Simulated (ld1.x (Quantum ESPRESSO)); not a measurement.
**Scattering properties, PAW potential for Sm (Z = 62)**

```
Element                 : samarium (Sm)
Generator               : ld1.x (Quantum ESPRESSO) 7.5
Type                    : PAW
Functional              : revPBE
Relativity              : non-relativistic
Frozen core             : [Kr] 4d10
Valence charge          : 16
Reference configuration : 4f5.5 5s2 5p6 5d0.5 6s2 6p0
Partial waves           : 5s (bound): rcut 2.15, rcutus 2.60 bohr; 6s (bound): rcut 2.15, rcutus 2.60 bohr; 5p (bound): rcut 2.20, rcutus 2.65 bohr; 6p (bound, empty): rcut 2.20, rcutus 2.65 bohr; 5d (bound): rcut 2.10, rcutus 2.40 bohr; 5d channel at 0.5 Ry: rcut 2.10, rcutus 2.40 bohr; 4f (bound): rcut 1.05, rcutus 1.45 bohr; 4f channel at 0.9 Ry: rcut 1.05, rcutus 1.45 bohr
Local potential         : all-electron potential smoothed inside 2.20 bohr (lloc = -2)
Core correction         : Bessel-smoothed model core inside 1.35 bohr
Augmentation charge     : PSQ, inside the norm-conserving radii
```

The phase is arctan(r·u′/u) with u = r·R(r), unwrapped; energies in Ry, scanned from -5 to 5 Ry. A pole is an energy at which the radial function vanishes at the test radius. The pseudo phase is shifted by a multiple of π to meet the all-electron one at the reference energy, and phase errors are pseudo minus all-electron; the curves can meet again beyond the range given. Levels narrower than the energy grid can be missing from the lists of poles.

```csv
channel,radius (bohr),reference energy (Ry),"poles, all-electron","poles, pseudo",unbroken range about the reference energy with phases within 0.05 rad,phase error 1 Ry above the reference energy (rad)
s,2.91,-0.26,"-2.83, 3.24","-2.83, 2.29",below 0.7,-0.050
p,2.91,-0.10,"-1.55, 4.31","-1.55, 3.45",below 1.1,-0.023
d,2.91,-0.21,0.61,0.61,the whole range,-0.000
f,2.91,-0.64,"-0.61, 3.37","-0.61, 3.40",the whole range,+0.000
```

Phases in the p channel:

```json
{"E (Ry)": "-5.00", "all-electron": "1.400", "pseudo": "1.400"}
{"E (Ry)": "-4.48", "all-electron": "1.387", "pseudo": "1.386"}
{"E (Ry)": "-3.96", "all-electron": "1.370", "pseudo": "1.369"}
{"E (Ry)": "-3.44", "all-electron": "1.345", "pseudo": "1.344"}
{"E (Ry)": "-2.92", "all-electron": "1.302", "pseudo": "1.301"}
{"E (Ry)": "-2.40", "all-electron": "1.191", "pseudo": "1.190"}
{"E (Ry)": "-1.88", "all-electron": "-0.681", "pseudo": "-0.682"}
{"E (Ry)": "-1.36", "all-electron": "-1.657", "pseudo": "-1.658"}
{"E (Ry)": "-0.84", "all-electron": "-1.771", "pseudo": "-1.771"}
{"E (Ry)": "-0.32", "all-electron": "-1.859", "pseudo": "-1.859"}
{"E (Ry)": "0.20", "all-electron": "-1.987", "pseudo": "-1.988"}
{"E (Ry)": "0.72", "all-electron": "-2.270", "pseudo": "-2.279"}
{"E (Ry)": "1.24", "all-electron": "-3.142", "pseudo": "-3.232"}
{"E (Ry)": "1.76", "all-electron": "-4.110", "pseudo": "-4.194"}
{"E (Ry)": "2.28", "all-electron": "-4.427", "pseudo": "-4.488"}
{"E (Ry)": "2.80", "all-electron": "-4.558", "pseudo": "-4.616"}
{"E (Ry)": "3.32", "all-electron": "-4.630", "pseudo": "-4.695"}
{"E (Ry)": "3.84", "all-electron": "-4.678", "pseudo": "-4.761"}
{"E (Ry)": "4.36", "all-electron": "-4.716", "pseudo": "-4.835"}
{"E (Ry)": "4.88", "all-electron": "-4.748", "pseudo": "-4.955"}
```

The calculation behind this took 2.8 s on one thread (processor not recorded).
